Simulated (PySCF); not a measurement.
C2H7NZn, singlet, geometry from GFN2-xTB (such geometries of metal compounds can be far from the true shape); PySCF with PBE/6-31G, IEF-PCM(chloroform).

PySCF was given this input:
```python
from pyscf import gto, scf, dft, solvent

mol = gto.M(
    atom='''
Zn   -1.04914994    0.13438380   -0.19830013
H    -2.52790349    0.25584821   -0.32130463
N     0.71868857   -0.10595567    0.18595447
C     1.61105595    0.93237640    0.65148158
C     1.45978480   -1.31039319   -0.11662270
H     2.13509780    0.61345389    1.56415546
H     2.37650511    1.17626409   -0.10109057
H     1.04963373    1.83982337    0.87849265
H     2.21847117   -1.13491722   -0.89473311
H     1.98299652   -1.67915568    0.77748412
H     0.78383304   -2.09304048   -0.46483467
''',
    basis='6-31g',
    verbose=4,
)

mf = dft.RKS(mol)
mf.xc = 'pbe'
mf = mf.PCM()
mf.with_solvent.method = 'IEF-PCM'
mf.with_solvent.eps = 4.7113
mf.with_solvent.vdw_scale = 1.4
mf.kernel()
mf.analyze()
```

It wrote (shortened):

```
PySCF version 2.14.0

[INPUT] verbose = 4
[INPUT] num. atoms = 11
[INPUT] num. electrons = 56
[INPUT] charge = 0
[INPUT] spin (= nelec alpha-beta = 2S) = 0
[INPUT] symmetry False subgroup None
[INPUT] Mole.unit = angstrom
[INPUT] Symbol           X                Y                Z      unit          X                Y                Z       unit  Magmom
[INPUT]  1 Zn    -1.049149940000   0.134383800000  -0.198300130000 AA   -1.982606050204   0.253948577578  -0.374732936166 Bohr   0.0
[INPUT]  2 H     -2.527903490000   0.255848210000  -0.321304630000 AA   -4.777045265432   0.483483046360  -0.607177753255 Bohr   0.0
[INPUT]  3 N      0.718688570000  -0.105955670000   0.185954470000 AA    1.358124566155  -0.200227197645   0.351403019939 Bohr   0.0
[INPUT]  4 C      1.611055950000   0.932376400000   0.651481580000 AA    3.044454516851   1.761936041008   1.231121761399 Bohr   0.0
[INPUT]  5 C      1.459784800000  -1.310393190000  -0.116622700000 AA    2.758593472803  -2.476284244595  -0.220384962907 Bohr   0.0
[INPUT]  6 H      2.135097800000   0.613453890000   1.564155460000 AA    4.034750091161   1.159259842149   2.955825435643 Bohr   0.0
[INPUT]  7 H      2.376505110000   1.176264090000  -0.101090570000 AA    4.490943791529   2.222816980261  -0.191033491076 Bohr   0.0
[INPUT]  8 H      1.049633730000   1.839823370000   0.878492650000 AA    1.983520280806   3.476762286874   1.660110510943 Bohr   0.0
[INPUT]  9 H      2.218471170000  -1.134917220000  -0.894733110000 AA    4.192302926543  -2.144682719853  -1.690800532480 Bohr   0.0
[INPUT] 10 H      1.982996520000  -1.679155680000   0.777484120000 AA    3.747320328766  -3.173144355708   1.469232052998 Bohr   0.0
[INPUT] 11 H      0.783833040000  -2.093040480000  -0.464834670000 AA    1.481229772985  -3.955273274828  -0.878410219503 Bohr   0.0

nuclear repulsion = 245.65396745526
number of shells = 40
number of NR pGTOs = 184
number of NR cGTOs = 68
basis = 6-31g
ecp = {}

******** <class 'pyscf.solvent._attach_solvent.PCMRKS'> ********
method = PCMRKS
initial guess = minao
damping factor = 0
level_shift factor = 0
DIIS = <class 'pyscf.scf.diis.CDIIS'>
diis_start_cycle = 1
diis_space = 8
diis_damp = 0
SCF conv_tol = 1e-09
SCF conv_tol_grad = None
SCF max_cycles = 50
direct_scf = True
direct_scf_tol = 1e-13
XC library pyscf.dft.libxc version 7.1.2
    S. Lehtola, C. Steigemann, M. J. T. Oliveira, and M. A. L. Marques,  SoftwareX 7, 1–5 (2018)
XC functionals = pbe
    J. P. Perdew, K. Burke, and M. Ernzerhof,  Phys. Rev. Lett. 77, 3865 (1996)
    J. P. Perdew, K. Burke, and M. Ernzerhof,  Phys. Rev. Lett. 78, 1396 (1997)
    J. P. Perdew, K. Burke, and M. Ernzerhof,  Phys. Rev. Lett. 77, 3865 (1996)
    J. P. Perdew, K. Burke, and M. Ernzerhof,  Phys. Rev. Lett. 78, 1396 (1997)
radial grids:
    Treutler-Ahlrichs [JCP 102, 346 (1995); DOI:10.1063/1.469408] (M4) radial grids

becke partition: Becke, JCP 88, 2547 (1988); DOI:10.1063/1.454033
pruning grids: <function nwchem_prune>
grids dens level: 3
symmetrized grids: False
atomic radii adjust function: <function treutler_atomic_radii_adjust>
small_rho_cutoff = 0
******** <class 'pyscf.solvent.pcm.PCM'> (In testing) ********

WARN: PCM is an experimental feature. It is still in testing.
Features and APIs may be changed in the future.

lebedev_order = 29 (302 grids per sphere)
eps = 4.7113
frozen = False
Set gradient conv threshold to 3.16228e-05
Initial guess from minao.
tot grids = 131440
PCM E_diel = -0.00117723747472758
Solvent Energy = -0.00117723747472758
init E= -1913.45056922499
  HOMO = -0.227741979565835  LUMO = -0.0343102672373696  gap/eV = 5.26354
PCM E_diel = -0.00706659839026134
Solvent Energy = -0.00706659839026134
cycle= 1 E= -1913.61842956323  delta_E= -0.168  |g|= 0.672  |ddm|= 2.87
  HOMO = -0.0575447431677278  LUMO = -0.016540479908068  gap/eV = 1.11578
PCM E_diel = -0.0326005712037983
Solvent Energy = -0.0326005712037983
cycle= 2 E= -1912.9288851718  delta_E= 0.69  |g|= 1.75  |ddm|= 2.14
  HOMO = -0.181047335668835  LUMO = -0.0213675488830902  gap/eV = 4.34511
PCM E_diel = -0.00388321621024407
Solvent Energy = -0.00388321621024407
cycle= 3 E= -1913.6913567485  delta_E= -0.762  |g|= 0.36  |ddm|= 1.77
  HOMO = -0.149464998314033  LUMO = -0.0191791158174932  gap/eV = 3.54526
PCM E_diel = -0.00396661219584129
Solvent Energy = -0.00396661219584129
cycle= 4 E= -1913.71894817528  delta_E= -0.0276  |g|= 0.0502  |ddm|= 0.318
  HOMO = -0.147666863635955  LUMO = -0.0203287281851674  gap/eV = 3.46505
PCM E_diel = -0.00404624007263896
Solvent Energy = -0.00404624007263896
cycle= 5 E= -1913.71923206329  delta_E= -0.000284  |g|= 0.026  |ddm|= 0.0734
  HOMO = -0.146777995467577  LUMO = -0.0196648327682136  gap/eV = 3.45893
PCM E_diel = -0.0039550465918239
Solvent Energy = -0.0039550465918239
cycle= 6 E= -1913.71934485412  delta_E= -0.000113  |g|= 0.00834  |ddm|= 0.0255
  HOMO = -0.147436515329517  LUMO = -0.019641978843818  gap/eV = 3.47747
PCM E_diel = -0.00394616706425342
Solvent Energy = -0.00394616706425342
cycle= 7 E= -1913.71936463671  delta_E= -1.98e-05  |g|= 0.00134  |ddm|= 0.00929
  HOMO = -0.147610667679253  LUMO = -0.0196714463097063  gap/eV = 3.48140
PCM E_diel = -0.00395826155869285
Solvent Energy = -0.00395826155869285
cycle= 8 E= -1913.71936517911  delta_E= -5.42e-07  |g|= 0.000193  |ddm|= 0.00172
  HOMO = -0.147633388027471  LUMO = -0.0196779410815253  gap/eV = 3.48185
PCM E_diel = -0.0039570953173422
Solvent Energy = -0.0039570953173422
cycle= 9 E= -1913.7193651901  delta_E= -1.1e-08  |g|= 1.71e-05  |ddm|= 0.000281
  HOMO = -0.147633457606516  LUMO = -0.0196765605594953  gap/eV = 3.48188
PCM E_diel = -0.00395724462199056
Solvent Energy = -0.00395724462199056
cycle= 10 E= -1913.71936519018  delta_E= -8.14e-11  |g|= 4.46e-06  |ddm|= 3.18e-05
  HOMO = -0.147632947605468  LUMO = -0.0196765471284097  gap/eV = 3.48187
PCM E_diel = -0.00395721953942319
Solvent Energy = -0.00395721953942319
Extra cycle  E= -1913.71936519018  delta_E= -5.46e-12  |g|= 6.3e-06  |ddm|= 1.06e-05
converged SCF energy = -1913.71936519018
**** SCF Summaries ****
Total Energy =                       -1913.719365190184362
Nuclear Repulsion Energy =             245.653967455260386
One-electron Energy =                -3151.869510839749637
Two-electron Energy =                  992.500135413844419
Two-electron Coulomb Energy =         1083.567028529318804
DFT Exchange-Correlation Energy =      -91.066893115474329
HOMO-LUMO gap [eV] =                     3.481871007110947
**** MO energy ****
MO #1   energy= -345.681322168188  occ= 2
MO #2   energy= -41.6569213205058  occ= 2
MO #3   energy= -36.7309745956399  occ= 2
MO #4   energy= -36.7296503626857  occ= 2
MO #5   energy= -36.7282288531922  occ= 2
MO #6   energy= -13.9687087625071  occ= 2
MO #7   energy= -9.89534317610938  occ= 2
MO #8   energy= -9.89526818241171  occ= 2
MO #9   energy= -4.58349338119727  occ= 2
MO #10  energy= -3.01778617569645  occ= 2
MO #11  energy= -3.01668156902287  occ= 2
MO #12  energy= -3.01292915012217  occ= 2
MO #13  energy= -0.795093256230925 occ= 2
MO #14  energy= -0.626620852709592 occ= 2
MO #15  energy= -0.535411702556748 occ= 2
MO #16  energy= -0.426485723333494 occ= 2
MO #17  energy= -0.391417720447955 occ= 2
MO #18  energy= -0.389776780301546 occ= 2
MO #19  energy= -0.374704327458323 occ= 2
MO #20  energy= -0.350571634136228 occ= 2
MO #21  energy= -0.348631574052718 occ= 2
MO #22  energy= -0.348356800515127 occ= 2
MO #23  energy= -0.345922790277542 occ= 2
MO #24  energy= -0.329384663431149 occ= 2
MO #25  energy= -0.309242367249605 occ= 2
MO #26  energy= -0.27651424769578  occ= 2
MO #27  energy= -0.253943450474118 occ= 2
MO #28  energy= -0.147632947605468 occ= 2
MO #29  energy= -0.0196765471284097 occ= 0
MO #30  energy= -0.0114892989476045 occ= 0
MO #31  energy= 0.00774519856449096 occ= 0
MO #32  energy= 0.0810382843784567 occ= 0
MO #33  energy= 0.0902206740488181 occ= 0
MO #34  energy= 0.138077553216174  occ= 0
MO #35  energy= 0.149448254108511  occ= 0
MO #36  energy= 0.151590493726443  occ= 0
 ** Mulliken pop on meta-lowdin orthogonal AOs  **
 ** Mulliken pop  **
 ** Mulliken atomic charges  **
charge of    0Zn =      0.95240
charge of    1H =     -0.39285
charge of    2N =     -0.65445
charge of    3C =     -0.24493
charge of    4C =     -0.24514
charge of    5H =      0.09388
charge of    6H =      0.08988
charge of    7H =      0.10885
charge of    8H =      0.08986
charge of    9H =      0.09393
charge of   10H =      0.10856
Dipole moment(X, Y, Z, Debye):  0.63005,  0.06070, -0.24703
```
